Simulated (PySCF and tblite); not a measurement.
The numbers below are computed, except where a source is named.
System: C6H4N2O2, numbered as in [CH3:1]/[C:2]([C:3](=[O:4])[C:5]#[N:6])=[C:7](/[OH:8])[C:9]#[N:10].

The path came from a restrained scan, a climbing-image band and a saddle search at GFN2-xTB; energies are BHandHLYP/pcSseg-1 + D3(BJ), IEF-PCM chloroform//PBE0-D3(BJ)/def2-SVP, thermal terms GFN2-xTB. Rate constants are transition-state-theory values, counting equivalent paths, without tunnelling. Programs: tblite and PySCF.

Tunnelling of the moving H, left out here, will speed the real process.

(1) How high is the barrier to the shift of H on O8 from O8 to O4, through which structure does it pass, and what rate follows at 298 K?

Answers

(1) The electronic barrier is 5.0 kcal/mol and ΔG‡(298 K) 2.2 kcal/mol, over a Cs saddle with an imaginary mode of 1297i cm⁻¹ (GFN2-xTB). With 1 equivalent path, k is 1.4×10¹¹ s⁻¹.

Time and hardware: the run behind this (14 atoms in its input) took 5.2 min (wall time) on one thread of Arm Neoverse V1, with a peak memory of 1 GiB. The host was shared, so the time is rough.
